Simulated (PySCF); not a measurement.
Isomers of C6H14O2. Method used: TDDFT PBE0/def2-SVPD, vertical, gas phase, core orbitals frozen in the response (PySCF). Geometries: PBE0-D3(BJ)/def2-SVP; one conformer of each isolated species. Triplets are in the Tamm–Dancoff approximation.

A. `C[C@H](O)CC(C)(C)O`
B. `COC(OC)C(C)C`
C. `CCCC(OC)OC`
D. `C[C@H](CO)CCCO`

Lowest singlet levels (six at most, fewer where fewer were computed) with oscillator strengths:

1. 188 nm (f 0.010); 174 nm (f 0.020); 166 nm (f 0.015); 161 nm (f 0.019); 159 nm (f 0.023); 157 nm (f 0.029); T1 6.52 eV
2. 176 nm (f 0.023); 167 nm (f 0.015); 161 nm (f 0.007); 158 nm (f 0.046); 158 nm (f 0.007); 155 nm (f 0.008); T1 6.87 eV
3. 182 nm (f 0.004); 179 nm (f 0.004); 166 nm (f 0.002); 164 nm (f 0.016); 159 nm (f 0.035); 158 nm (f 0.009); T1 6.55 eV
4. 177 nm (f 0.028); 166 nm (f 0.013); 161 nm (f 0.000); 161 nm (f 0.001); 156 nm (f 0.028); 155 nm (f 0.010); T1 6.84 eV

Problem. Which spectrum belongs to which structure?

Solution. 1 = A, 2 = C, 3 = D, 4 = B.
- A: S1 at 6.60 eV, HOMO→LUMO (97%); Löwdin shares by element: HOMO oxygen 59% or more, carbon 21% or more, hydrogen 9% or more; LUMO carbon 22% or more, oxygen 18% or more, hydrogen 13% or more (atoms not listed hold the other 47%); HOMO -7.31 and LUMO 0.20 eV.
- B: S1 at 7.00 eV, HOMO→LUMO (95%); Löwdin shares by element: HOMO oxygen 55%, carbon 17% or more (atoms not listed hold the other 28%); LUMO carbon 24% or more, hydrogen 14% or more (atoms not listed hold the other 62%); HOMO -7.49 and LUMO 0.65 eV.
- C: S1 at 7.04 eV, HOMO→LUMO (95%); Löwdin shares by element: HOMO oxygen 56%, carbon 17% or more (atoms not listed hold the other 27%); LUMO carbon 26% or more, hydrogen 15% or more (atoms not listed hold the other 59%); HOMO -7.52 and LUMO 0.66 eV.
- D: S1 at 6.80 eV, HOMO→LUMO (66%), HOMO-1→LUMO (16%), HOMO-1→LUMO+1 (13%); Löwdin shares by element: HOMO oxygen 53%, carbon 21% or more (atoms not listed hold the other 26%); LUMO carbon 17% or more, oxygen 12% or more, hydrogen 10% or more (atoms not listed hold the other 60%); HOMO -7.68 and LUMO 0.35 eV.
B and C have S1 within 0.04 eV of each other; their strongest listed levels stand at 7.00 eV (f 0.028) and 7.83 eV (f 0.046).

Timing: 4 timed runs behind this (TDDFT PBE0/def2-SVPD; inputs of 22 atoms) needed 7.8 to 9.5 min of wall time each, on one thread of Arm Neoverse N1 (where recorded). Some hosts were shared with other jobs.
